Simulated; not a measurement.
Program: an electronic-structure code.

Input:

```yaml
crystal:
  lattice:
    - [0.0, 5.43, 5.43]
    - [5.43, 0.0, 5.43]
    - [5.43, 5.43, 0.0]
  atoms:
    - { symbol: Si, position: [-0.01253756, 0.00474914, 0.00421864] }
    - { symbol: Si, position: [0.12156231, 0.12878238, 0.1283037] }
    - { symbol: Si, position: [0.00153417, -0.00379862, 0.50149414] }
    - { symbol: Si, position: [0.12181128, 0.12889914, 0.62178034] }
    - { symbol: Si, position: [0.00155133, 0.50197033, -0.0042564] }
    - { symbol: Si, position: [0.12175878, 0.62236362, 0.1283959] }
    - { symbol: Si, position: [0.00162594, 0.50208602, 0.50157643] }
    - { symbol: Si, position: [0.12519521, 0.62557859, 0.62514026] }
    - { symbol: Si, position: [0.50404906, 0.00436708, 0.00402479] }
    - { symbol: Si, position: [0.62474542, 0.12551138, 0.12472358] }
    - { symbol: Si, position: [0.50425335, 0.00472807, 0.48743825] }
    - { symbol: Si, position: [0.62834212, 0.12876957, 0.62153402] }
    - { symbol: Si, position: [0.50425788, 0.48815609, 0.00420119] }
    - { symbol: Si, position: [0.62840972, 0.62202867, 0.1283579] }
    - { symbol: Si, position: [0.49579914, 0.50196233, 0.50150279] }
    - { symbol: Si, position: [0.62845032, 0.62235088, 0.62171442] }
    - { symbol: Ti, position: [0.37491734, 0.87550393, 0.87488684] }
basis:
  ecutwfc: 420.0
kpoints:
  mp_grid: { grid: [2, 2, 2] }
hamiltonian:
  xc: pbe
  pseudopotentials: { kind: paw, paw: { folder: soft_1 } }
scf:
  occupations: { method: fermi_dirac, width: 0.02 }
  lower_state_search: "off"
  max_iter: 62
neb:
  images: 3
  f_tol: 0.03
  initial_path: idpp
  max_iterations: 8
  optimiser: bfgs
  spring: { min: 2.0, max: 10.0 }
  final_atoms:
    - { symbol: Si, position: [0.00124858, -0.00072355, -0.00064898] }
    - { symbol: Si, position: [0.12458714, 0.12276803, 0.1230459] }
    - { symbol: Si, position: [0.00412404, 0.00277011, 0.4961237] }
    - { symbol: Si, position: [0.12460637, 0.12274236, 0.62879268] }
    - { symbol: Si, position: [0.00399005, 0.49589932, 0.0031783] }
    - { symbol: Si, position: [0.1245792, 0.62868327, 0.12295309] }
    - { symbol: Si, position: [0.0039835, 0.49597516, 0.49615977] }
    - { symbol: Si, position: [0.13761906, 0.62040781, 0.62065965] }
    - { symbol: Si, position: [0.49789755, 0.00230249, 0.00285868] }
    - { symbol: Si, position: [0.63063651, 0.12271014, 0.12293606] }
    - { symbol: Si, position: [0.49788627, 0.00238267, 0.49608146] }
    - { symbol: Si, position: [0.62198635, 0.13660617, 0.6202634] }
    - { symbol: Si, position: [0.49787855, 0.49590254, 0.00275058] }
    - { symbol: Si, position: [0.62187852, 0.61988054, 0.13728075] }
    - { symbol: Si, position: [0.50007659, 0.49924612, 0.50003998] }
    - { symbol: Si, position: [0.62182643, 0.62005001, 0.6202405] }
    - { symbol: Ti, position: [0.75057378, 0.74926036, 0.74976124] }
  order_check: true
```

Run as:

```bash
$ dft run input.yaml --threads 1 --pin off --max-ram 3072MiB --backend cpu --events-out ev --progress --plain --runs-dir out
```

Q: Does this input run?

A: The input was rejected before any iteration.

```
Error: YAML parse error: error: line 40 column 14: unknown variant `bfgs`, expected one of quadratic_models, fire, lbfgs
  --> <input>:40:14
   |
38 |   initial_path: idpp
39 |   max_iterations: 8
40 |   optimiser: bfgs
   |              ^ unknown variant `bfgs`, expected one of quadratic_models, fire, lbfgs
41 |   spring: { min: 2.0, max: 10.0 }
42 |   final_atoms:
```

The PBE path search behind this (17 atoms in its input) lasted 0.02 s of wall time on one thread of Arm Neoverse V1. The host was shared with other jobs. The program was a development build.
